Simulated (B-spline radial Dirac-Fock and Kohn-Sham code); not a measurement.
# Ionisation of each subshell: At⁸³⁺

System: At⁸³⁺, configuration 1s2; nuclear rms radius 5.5391 fm (A = 210).

Input file task.json (cfg lists n, l and occupation; rrms is the nuclear radius in fm):

```json
{"items": [{
  "Z": 85,
  "q": 83,
  "cfg": [[1, 0, 2]],
  "A": 210,
  "rrms": 5.5391,
  "do": ["binding"]
}]}
```

Run with: `python xray_run.py task.json out`

These are calculated numbers from a radial B-spline solver; the model is ΔSCF Dirac-Fock with Breit, self-energy and vacuum polarisation, finite nucleus, configuration average. Correlation and solid-state effects are left out. Energies are counted from the vacuum level.

All terms are in eV, carry their sign (relaxation lowers the binding energy) and add up to the binding energy; ⟨r⟩ is the mean radius of the orbital in the initial state.

```
subshell  −ε (Koopmans)  relaxation    Gaunt  retardation  self-energy  vacuum polarisation  binding energy  ⟨r⟩ (bohr)
  K (1s)       108376.2       -2.27  -252.12         0.00      -255.18                56.99        107923.6       0.015
```

For the deepest level, K (1s), the Breit terms make up -0.234 % of the binding energy, QED -0.184 % and orbital relaxation -0.002 %.

Going to the tabulated ground configuration of the next ion removes an electron from K (1s), computed at 107923.6 eV. NIST lists 107930 ± 0.4 eV as the ionisation energy of this species (theoretical), +6.41 eV from the computed value.
